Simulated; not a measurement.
Computed with an electronic-structure code on PBE0-D4/def2-TZVP structures; ΔE is electronic, products minus reactants. CCSD(T)/CBS is the MP2 limit (def2-TZVPP, def2-QZVPP) plus CCSD(T) − MP2 in def2-TZVPP, frozen cores. Functionals use def2-TZVPP. For As outer-core shells are correlated without core-valence functions, which leaves a few kJ/mol of doubt a bond. Scalar relativity is left out up to krypton. Each species was taken in one conformer, which may not be the lowest.

Reaction (ligand exchange at the Si–C bond): `[SiH3]CC[SiH3]` + `C1[SiH2][AsH]1` → `[SiH3][As]1C[SiH2]1` + `CC[SiH3]`

```csv
level,ΔE (kJ/mol),difference from CCSD(T)/CBS
PBE-D4,-53.5,-3.6
r2SCAN-D4,-50.4,-0.5
PBE0-D4,-53.4,-3.5
ωB97M-V,-46.3,3.6
PBE,-51.2,-1.3
r2SCAN,-50.1,-0.2
SCS-MP2/def2-TZVPP,-48.6,1.3
CCSD(T)/def2-TZVPP,-47.5,2.4
SCS-MP2/def2-QZVPP,-49.3,0.6
HF/CBS(def2),-40.4,9.5
CCSD(T)/CBS,-49.9,0
```

Largest T1 diagnostic among the species: 0.012.

The D4 term adds −4.0 kJ/mol with B3LYP and −2.0 kJ/mol with PBE0; it sums over pairs of atoms, weighted by their polarisabilities, and B3LYP, whose exchange is more repulsive, gets the larger term. In def2-TZVPP, CCSD(T) changes the Hartree–Fock value by −6.1 kJ/mol (the triples alone add −2.0 kJ/mol) and MP2 changes it by −11.2 kJ/mol.

B3LYP here is the variant with VWN-RPA as its local correlation; programs differ in this.

CCSD(T)/CBS has its own doubt, a few kJ/mol and more with outer-core shells, so smaller differences from it don't rank the levels.

Wall-clock times of runs on species here (8 to 14 atoms): PBE-D4/def2-TZVPP single point (4 runs), 2.2 to 2.5 s each; B97M-V/def2-TZVPP single point (3 runs), 8 to 9.5 s each; PBE0-D4/def2-TZVP relaxation (4 runs), 15 to 93 s each; PBE0-D4/def2-TZVP vibrational analysis (3 runs), 96 s to 2.7 min each. They ran on 2 to 4 threads of AMD EPYC 7B13 or Arm Neoverse V2 (where recorded). Some hosts were shared, and the program was a development build.
